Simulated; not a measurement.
Input (r2SCANh/def2-TZVPD):

Input:
```yaml
crystal:
  periodic: [false, false, false]
  atoms:
    - {symbol: Si, position_ang: [-0.00000000, -0.00000000, -1.51599915]}
    - {symbol: Br, position_ang: [0.00000000, 0.00000000, 0.60639966]}
basis:
  gaussian:
    orbitals: def2-TZVPD
hamiltonian:
  xc: {name: r2SCANh}
total_charge: 1
output: {forces: true}
```

Output:

```
WARN dft: RAYON_NUM_THREADS=1 ignored (pool sized by the plan → 1); use --threads N
Functional definition: r2SCANh
integrals: 0.03 GiB planned
712 factors; their error is unknown
mean field: 0.32 GiB planned
mean field evaluation 1: about -77911.3837 eV, gradient 3.2e1 eV
mean field evaluation 2: about -77885.5249 eV, gradient 9.7e1 eV
mean field evaluation 4: about -77914.2641 eV, gradient 6.2e0 eV
mean field evaluation 8: about -77914.5101 eV, gradient 1.7e-1 eV
mean field evaluation 16: about -77914.5102 eV, gradient 5.9e-6 eV
mean field -77914.51016449 eV, -2863.3054361934 hartree, gradient 5.9e-6 eV, S^2 0.000000; 0 other end points of the search recorded, 0 dependent functions left out
the calculation of the forces begins
reference -77914.51017249 eV, -2863.3054364872 hartree; 24, 24 occupied and 76, 76 virtual orbitals, 712 factors
Total energy: -77914.51017249 eV, -2863.3054364872 hartree
Atom 0 at    -0.000000    -0.000000    -1.515999 Å, force    -0.000000    -0.000000     0.280042 eV/Å
Atom 1 at     0.000000     0.000000     0.606400 Å, force     0.000000     0.000000    -0.280042 eV/Å
Dipole moment:    -0.000000    -0.000000    -0.912426 e Å
```
